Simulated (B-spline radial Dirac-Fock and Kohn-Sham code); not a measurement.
## Fr³⁺: non-radiative channels of the 3p3/2 vacancy

System: the Fr³⁺ ion, configuration [Xe] 4f14 5d10 6s2 6p4.

The run's input, task.json:

```json
{"items": [{
  "Z": 87,
  "q": 3,
  "cfg": [[1, 0, 2], [2, 0, 2], [2, 1, 6], [3, 0, 2], [3, 1, 6], [3, 2, 10], [4, 0, 2], [4, 1, 6], [4, 2, 10], [4, 3, 14], [5, 0, 2], [5, 1, 6], [5, 2, 10], [6, 0, 2], [6, 1, 4]],
  "A": 223,
  "rrms": 5.6951,
  "do": ["binding", "quiet", "decay"],
  "holes": ["K", "L1", "L2", "L3", "M1", "M2", "M3", "M4", "M5", "N1", "N2", "N3", "N4", "N5", "N6", "N7"]
}]}
```

Run with: `python xray_run.py task.json out`

Calculated with a radial atomic solver, using independent-particle radiative and Coulomb Auger rates from relativistic LDA hole-state orbitals, with Dirac-Fock energies. Kinetic energies are configuration averages from the vacuum level; the two-hole energies are estimated from single-hole states.

```
transition  kinetic energy (eV)  width (meV)  share (%)
   M3-M5N5                15.20          948        8.9
   M3-M4N6                194.5          209        2.0
   M3-M4N7                200.6          301        2.8
   M3-M5N6                327.8         2560       23.9
   M3-M5N7                337.1         3120       29.1
   M3-M5O1                367.3          263        2.5
   M3-M5O2                424.3          267        2.5
   M3-M5O3                    –          303        2.8
   M3-N3N5               2180.2          240        2.2
   M3-N6N7               3079.8          201        1.9
```

A dash stands for an energy that rests on an unreliable hole state.

Coster-Kronig rates are the weakest part of this model and often come out 1.5 to 2.5 times too large. The listed channels hold 79 % of the non-radiative rate. Summed by principal shells, of 10.7 eV in all: MMN 66.7 %, MNN 16.1 %, MMO 12.2 %, MNO 3.2 %, MMP 1.3 %, MNP 0.3 %.
